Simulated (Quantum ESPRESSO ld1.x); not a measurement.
The mean radii <r> (bohr) of the occupied orbitals of an atom or ion are listed with their occupations. Method: Dirac Kohn-Sham, BLYP, spin-unpolarised, spherical densities, point nucleus; computed with ld1.x of Quantum ESPRESSO 7.5.

| orbital | occ. | <r> |
|---|---|---|
| 1s1/2 | 2 | 0.01552 |
| 2s1/2 | 2 | 0.06428 |
| 2p1/2 | 2 | 0.05260 |
| 2p3/2 | 4 | 0.06160 |
| 3s1/2 | 2 | 0.1605 |
| 3p1/2 | 2 | 0.1506 |
| 3p3/2 | 4 | 0.1649 |
| 3d3/2 | 1.6 | 0.1414 |
| 3d5/2 | 2.4 | 0.1457 |

Name the element and its charge. Open shells, if any, are shared by 2j + 1.

Answer. Z = 84, polonium, charge +62: Po62+ in [Ar] 3d4. The 1s radius gives Z: for a bare nucleus <r> = (2 gamma + 1)/(2Z) with gamma = sqrt(1 - (Z/c)^2), 0.01536 bohr for Z = 84, and screening makes it slightly larger (0.01552 here). The occupations add up to 22, and the charge is Z minus that.

Timing: the calculation behind this needed 0.94 s on one thread (processor not recorded).
